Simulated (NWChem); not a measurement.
```tsv
	SMILES	formula	geometry optimised at
A	C/C=N/B(F)F	C2H4BF2N	B3LYP/6-31G* (spherical d)
B	FC1(F)CC1	C3H4F2	B3LYP/6-31G* (spherical d)
C	C(/B(F)N)=C/F	C2H4BF2N	B3LYP/6-31G* (spherical d)
D	C/N=C/B(F)F	C2H4BF2N	B3LYP/6-31G* (spherical d)
```

Rank by dipole moment, lowest first, as NWChem gives it at PW6B95/def2-SVP. Flexible species stand in one conformer each, which need not be the lowest.

C (1.36 D), B (2.12 D), D (2.59 D), A (3.56 D)
